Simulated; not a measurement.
H₃Si, charge +1, singlet, at a GFN2-xTB geometry (a state made from the parent by changing its charge); R2SCAN/STO-3G.

The program was given this input:
Input:
```yaml
crystal:
  periodic: [false, false, false]
  atoms:
    - {symbol: Si, position_ang: [-0.00000000, 0.00000000, 0.00000000]}
    - {symbol: H, position_ang: [-0.62465416, 1.32501273, -0.00175115]}
    - {symbol: H, position_ang: [1.45896702, -0.12200863, -0.04882359]}
    - {symbol: H, position_ang: [-0.83431286, -1.20300410, 0.05057475]}
basis:
  gaussian:
    orbitals: STO-3G
    final_grid: {core_spheres: 4, valence_spheres: 8, degree: 17}
hamiltonian:
  xc: r2scan
total_charge: 1
```

What the program printed (banner, timings and long lists left out):

```
Functional definition: r2SCAN
128 factors; integrals over basis functions are off by at most 1.5e-5 eV
mean field evaluation 1: about -7825.5036 eV, gradient 1.1e1 eV
mean field evaluation 2: about -7825.7766 eV, gradient 7.1e0 eV
mean field evaluation 4: about -7825.9659 eV, gradient 7.1e-2 eV
mean field evaluation 8: about -7825.9022 eV, gradient 7.4e-4 eV
mean field -7825.90224475 eV, -287.5966029077 hartree, gradient 1.0e-6 eV, S^2 0.000000; 0 other end points of the search recorded, 0 dependent functions left out
reference -7825.90224878 eV, -287.5966030557 hartree; 8, 8 occupied and 4, 4 virtual orbitals, 128 factors
Total energy: -7825.90224878 eV, -287.5966030557 hartree
```
